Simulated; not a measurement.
Intended: Cl4Zr (SMILES [Cl][Zr]([Cl])([Cl])[Cl]), singlet, geometry from GFN2-xTB (such geometries of metal compounds can be far from the true shape) (all electrons, no relativity), BLYP/3-21G.

Input for the program:
Input:
```yaml
crystal:
  periodic: [false, false, false]
  atoms:
    - {symbol: Zr, position_ang: [-0.00000000, 0.00000000, 0.00000000]}
    - {symbol: Cl, position_ang: [1.79919529, -0.56519177, -1.22978742]}
    - {symbol: Cl, position_ang: [0.64651622, 0.46587134, 2.10568355]}
    - {symbol: Cl, position_ang: [-0.98544887, 1.81277582, -0.90092002]}
    - {symbol: Cl, position_ang: [-1.46026264, -1.71345538, 0.02502389]}
basis:
  gaussian:
    orbitals: 3-21G.json
hamiltonian:
  xc: bllyp
```
The basis file holds 3-21G in the JSON format of the Basis Set Exchange.

It wrote (shortened):

```
Error: YAML parse error: error: line 13 column 7: hamiltonian.xc: unknown variant `bllyp`, expected one of `lda`, `lda-pw`, `pw92`, `pbe`, `pbesol`, `rpbe`, `revpbe`, `blyp`, `pbe0`, `revpbe0`, `b3lyp`, `b3lyp5`, `hse06`, `wpbeh`, `hiss`, `lc_wpbe`, `cam_b3lyp`, `hf`, `r2scan`, `r2scanh`, `r2scan0`, `r2scan50`
  --> <input>:13:7
   |
11 |     orbitals: 3-21G.json
12 | hamiltonian:
13 |   xc: bllyp
   |       ^ hamiltonian.xc: unknown variant `bllyp`, expected one of `lda`, `lda-pw`, `pw92`, `pbe`, `pbesol`, `rpbe`, `revpbe`, `blyp`, `pbe0`, `revpbe0`, `b3lyp`, `b3lyp5`, `hse06`, `wpbeh`, `hiss`, `lc_wpbe`, `cam_b3lyp`, `hf`, `r2scan`, `r2scanh`, `r2scan0`, `r2scan50`
```

Question: Find the mistake and give the fix.

Answer: The functional is misspelt as bllyp. The program stops before any SCF cycle: `Error: YAML parse error: error: line 13 column 7: hamiltonian.xc: unknown variant 'bllyp', expected one of 'lda', 'lda-pw', 'pw92', 'pbe', 'pbesol', 'rpbe', 'revpbe', 'blyp', 'pbe0', 'revpbe0', 'b3lyp', 'b3lyp5', 'hse06', 'wpbeh', 'hiss', 'lc_wpbe', 'cam_b3lyp`. Mend: type blyp.
Input:
```diff
 hamiltonian:
-  xc: bllyp
+  xc: blyp
```
The mended run converges to -5356.58569 Eh.
